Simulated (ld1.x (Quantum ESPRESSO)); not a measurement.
# Logarithmic derivatives: H (Z = 1), TM semilocal

* Element: H
* Generator: ld1.x (Quantum ESPRESSO) 7.5
* Type: norm-conserving Troullier–Martins (semilocal form)
* Functional: LDA (PZ)
* Relativity: non-relativistic
* Frozen core: none
* Valence charge: 1
* Reference configuration: 1s1
* Partial waves: 1s (bound): rc 1.00 bohr
* Local potential: the s channel
* Core correction: none

The phase is arctan(r·u′/u) with u = r·R(r), unwrapped; energies in Ry, scanned from -2 to 5 Ry. A pole is an energy at which the radial function vanishes at the test radius. The pseudo phase is shifted by a multiple of π to meet the all-electron one at the reference energy, and phase errors are pseudo minus all-electron; the curves can meet again beyond the range given. Levels narrower than the energy grid can be missing from the lists of poles.

```json
{"channel": "s", "radius (bohr)": "1.10", "reference energy (Ry)": "-0.47", "poles, all-electron": "4.18", "poles, pseudo": "4.24", "unbroken range about the reference energy with phases within 0.05 rad": "the whole range", "phase error 1 Ry above the reference energy (rad)": "+0.001"}
```

Phases in the s channel:

| E (Ry) | all-electron | pseudo |
| --- | --- | --- |
| -2.00 | 0.724 | 0.724 |
| -1.52 | 0.567 | 0.567 |
| -1.04 | 0.343 | 0.344 |
| -0.56 | 0.037 | 0.037 |
| -0.08 | -0.326 | -0.326 |
| 0.40 | -0.667 | -0.666 |
| 0.88 | -0.932 | -0.930 |
| 1.36 | -1.120 | -1.118 |
| 1.84 | -1.253 | -1.251 |
| 2.32 | -1.351 | -1.348 |
| 2.80 | -1.426 | -1.423 |
| 3.28 | -1.485 | -1.481 |
| 3.76 | -1.534 | -1.530 |
| 4.24 | -1.576 | -1.571 |
| 4.72 | -1.612 | -1.606 |

The calculation behind this took 0.21 s (wall time) on one thread (processor not recorded).
